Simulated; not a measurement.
`O=[CH][GaH][SiH3]` and `C[C](=O)[GaH][SiH3]` differ in one atom or group.

PBE0-D4/def2-TZVP geometries, multiplicity 1. Each molecule was computed in one conformer, which needn't be the lowest.

Scalar relativity is left out up to krypton.

```json
{"property": "HOMO–LUMO gap (PBE/def2-TZVPP) / eV", "`O=[CH][GaH][SiH3]`": "2.46"}
{"property": "zero-point energy (PBE0-D4/def2-TZVP) / kJ/mol", "`O=[CH][GaH][SiH3]`": "126.7"}
{"property": "size of the dipole moment (ωB97M-V/def2-TZVPP) / D", "`O=[CH][GaH][SiH3]`": "2.26"}
{"property": "HOMO–LUMO gap (ωB97M-V/def2-TZVPP) / eV", "`O=[CH][GaH][SiH3]`": "8.38"}
{"property": "HOMO–LUMO gap (PBE0/def2-TZVPP) / eV", "`O=[CH][GaH][SiH3]`": "4.48"}
{"property": "size of the dipole moment (B3LYP/def2-TZVPP) / D", "`O=[CH][GaH][SiH3]`": "2.19"}
```

(1) What does the change do to each property? (An estimate is asked.)

Results:

(1) The program gave:
```tsv
property	`C[C](=O)[GaH][SiH3]`	shift
HOMO–LUMO gap (PBE/def2-TZVPP) / eV	2.97	0.51
zero-point energy (PBE0-D4/def2-TZVP) / kJ/mol	201.1	74.4
size of the dipole moment (ωB97M-V/def2-TZVPP) / D	2.62	0.36
HOMO–LUMO gap (ωB97M-V/def2-TZVPP) / eV	8.78	0.40
HOMO–LUMO gap (PBE0/def2-TZVPP) / eV	4.89	0.41
size of the dipole moment (B3LYP/def2-TZVPP) / D	2.61	0.42
```

The zero-point energy changes by 74.4 kJ/mol with +9 modes. Dipoles are sizes alone; their direction can turn.

Positive LUMOs are unbound, so they and the gaps depend on the basis.

B3LYP here is the variant with VWN-RPA as its local correlation; programs differ in this.

Wall-clock times of runs on species here (9 to 12 atoms): PBE0-D4/def2-TZVPP single point (2 runs), 3.1 to 4.4 s each; B97M-V/def2-TZVPP single point (2 runs), 9.5 to 13 s each; wB97M-V/def2-TZVPP single point (2 runs), 13 to 16 s each; PBE0-D4/def2-TZVP relaxation (2 runs), 2.1 to 2.5 min each; PBE0-D4/def2-TZVP vibrational analysis (2 runs), 2 to 4 min each. They ran on 4 threads of Arm Neoverse V1 or Arm Neoverse V2. The hosts were shared, and the program was a development build.
